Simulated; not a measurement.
Compare A (`NC1=C[SiH]1[SiH3]`) with its isomer B (`N=C=C[SiH2][SiH3]`).

Gas-phase electronic energies from the program, PBE0-D4/def2-TZVP geometries. CBS: MP2 limit from def2 TZ/QZ plus the TZ coupled-cluster correction, frozen cores. DFT in def2-TZVPP. B3LYP here is the variant with VWN-RPA as its local correlation; programs differ in this. Each species was taken in one conformer, which may not be the lowest.

(1) Which isomer does CCSD(T)/CBS put lower? Give the gap. (An estimate is asked.)

(2) Give E(B) − E(A) in kcal/mol with B3LYP, MP2/def2-TZVPP, PBE0-D4, PBE-D4, CCSD(T)/def2-TZVPP, ωB97M-V, r2SCAN-D4. (An estimate is asked.)

Largest T1 diagnostic: 0.015.

Results:

(1) The program gave: B, by 10.4 kcal/mol.

(2) The program gave: B3LYP -14.2, MP2/def2-TZVPP -9.9, PBE0-D4 -8.3, PBE-D4 -9.9, CCSD(T)/def2-TZVPP -12.0, ωB97M-V -10.4, r2SCAN-D4 -11.3. None reverses the order clearly.

In def2-TZVPP, CCSD(T) changes the Hartree–Fock value by +4.7 kcal/mol (the triples alone add +0.1 kcal/mol) and MP2 changes it by +6.8 kcal/mol. From PBE to PBE0 (25 % exact exchange), in def2-TZVPP and without D4, E(B) − E(A) moves by +1.7 kcal/mol.

Wall-clock times of runs on species here (12 atoms): PBE-D4/def2-TZVPP single point (2 runs), 1.6 to 2.9 s each; CCSD(T)/def2-TZVPP single point (2 runs), 46 s to 2.6 min each. They ran on 4 threads of Arm Neoverse V1 or Intel Xeon 6975P-C. The hosts were shared with other jobs. The program was a development build.
